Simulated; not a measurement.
All-electron atom: Ru3.25+ in [Kr] 4d(up 4.5, down 0.25) (fractional occupations, a model configuration). All-electron calculation, scalar-relativistic Kohn-Sham, r2SCAN, spin-polarised, spherical densities, finite nucleus; meta-GGA in the generalised Kohn-Sham scheme; Fermi nuclear charge, rms radius 4.4809 fm. Program: a radial shooting solver on a logarithmic mesh with Libxc functionals.

Normalised radial functions P(r) = r R(r), r in bohr:

```
   r/bohr * 4s down, o 4p down (the largest magnitude, 1.16, reaches the edge; | marks zero, & curves that meet)
 0.002888                             o *
 0.003309                             o  *
 0.003761                             o  *
 0.004309                             o  *
 0.004897                             o  *
  0.00561                             o   *
 0.006377                             o   *
 0.007306                             o   *
  0.00837                             |o   *
 0.009513                             |o   *
   0.0109                             |o   *
  0.01239                             |o    *
  0.01419                             |o    *
  0.01613                             | o   *
  0.01848                             | o   *
  0.02117                             |  o *
  0.02406                             |  o *
  0.02757                             |   &
  0.03133                             |  * o
   0.0359                             | *  o
   0.0408                             *     o
  0.04674                            *|      o
  0.05355                          *  |       o
  0.06086                        *    |       o
  0.06973                      *      |        o
  0.07925                    *        |        o
   0.0908                   *         |       o
   0.1032                   *         |      o
   0.1182                     *       |    o
   0.1355                       *     |  o
    0.154                          *  o
   0.1764                         o   |*
   0.2005                     o       |     *
   0.2297                  o          |         *
    0.261                o            |            *
   0.2991               o             |              *
   0.3426                 o           |             *
   0.3894                    o        |         *
   0.4461                         o   |   *
   0.5071                          *  | o
   0.5809                 *           |        o
   0.6603          *                  |               o
   0.7564     *                       |                    o
   0.8667  *                          |                        o
    0.985  *                          |                        o
    1.128     *                       |                       o
    1.283         *                   |                    o
    1.469               *             |                o
     1.67                   *         |            o
    1.913                       *     |       o
    2.192                          *  |    o
    2.491                           * |  o
    2.854                            *|o
    3.244                             *o
    3.717                             &
    4.224                             &
     4.84                             &
```

4s down: eigenvalue -114.56 eV, 3 radial nodes at r = 0.0422, 0.170, 0.479 bohr, <r> = 1.01 bohr, 90 % of the charge inside 1.46 bohr. 4p down: eigenvalue -83.130 eV, 2 radial nodes at r = 0.151, 0.487 bohr, <r> = 1.10 bohr, 90 % of the charge inside 1.62 bohr.

The run behind this took 0.23 s on one thread (processor not recorded).
